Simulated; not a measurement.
`O=CBF` + silanol → `O=CBO[SiH3]` + H–F at 700 K and 1 bar (ligand exchange at a B–F bond).

Gas-phase electronic energies from the program, PBE0-D4/def2-TZVP geometries. CCSD(T)/CBS adds triple-zeta CCSD(T) − MP2 to the extrapolated MP2 energy (def2 sets, frozen cores). This one scheme is used for every species. Each species was taken in one conformer, which may not be the lowest.

```json
{"species": "`O=CBF`", "CCSD(T)/CBS energy (Eh)": "-239.02821", "H − E (kJ/mol)": "134.7", "S (J/(mol·K))": "359.9"}
{"species": "`O[SiH3]`", "CCSD(T)/CBS energy (Eh)": "-366.69042", "H − E (kJ/mol)": "144.6", "S (J/(mol·K))": "321.6"}
{"species": "`O=CBO[SiH3]`", "CCSD(T)/CBS energy (Eh)": "-505.32779", "H − E (kJ/mol)": "237.4", "S (J/(mol·K))": "444.1"}
{"species": "H–F", "CCSD(T)/CBS energy (Eh)": "-100.39570", "H − E (kJ/mol)": "45.2", "S (J/(mol·K))": "198.5"}
```

H − E and S are ideal-gas, rigid-rotor, harmonic terms from PBE0-D4/def2-TZVP, for one conformer and one mirror image of each species. 1 Eh = 2625.50 kJ/mol, R = 8.31446 J/(mol·K).

Question: By hand: ΔE, ΔH, ΔS and ΔG.

Answer: ΔE = (-505.32779) + (-100.39570) − (-239.02821) − (-366.69042) = -0.00486 Eh = -12.8 kJ/mol. Δ(H − E) = 237.4 + 45.2 − 134.7 − 144.6 = 3.3, so ΔH = -9.5 kJ/mol. ΔS = 444.1 + 198.5 − 359.9 − 321.6 = -38.9 J/(mol·K). ΔG = -9.5 − 700 × (-38.9)/1000 = 17.7 kJ/mol.

Question: By hand: the equilibrium constant, and the temperature at which ΔG would vanish if ΔH and ΔS stayed fixed.

Answer: log₁₀ K = −ΔG/(RT ln 10) = -1.3. ΔG = 0 at ΔH/ΔS = 244 K, though so small a ΔH makes that figure unsure.

TΔS isn't small against ΔH here. A doubt of 5 kJ/mol in ΔE shifts log₁₀ K by 0.4 here. Other conformers and mirror images would add mixing entropy, several J/(mol·K) or more a flexible species. Modes under 60 cm⁻¹, often nearly free rotors, make the harmonic entropy too high. These are equilibria of isolated gas molecules and say nothing of rates. Largest T1 diagnostic: 0.015 (customary marks: 0.02 for closed shells, 0.045 for open ones).

Wall-clock times of runs on species here (2 to 10 atoms): PBE0-D4/def2-TZVP relaxation (4 runs), 0.76 to 74 s each; PBE0-D4/def2-TZVP vibrational analysis (4 runs), 1.2 s to 1.9 min each. They ran on 2 to 4 threads of Intel Xeon Platinum 8488C (where recorded). Some hosts were shared, and the program was a development build.
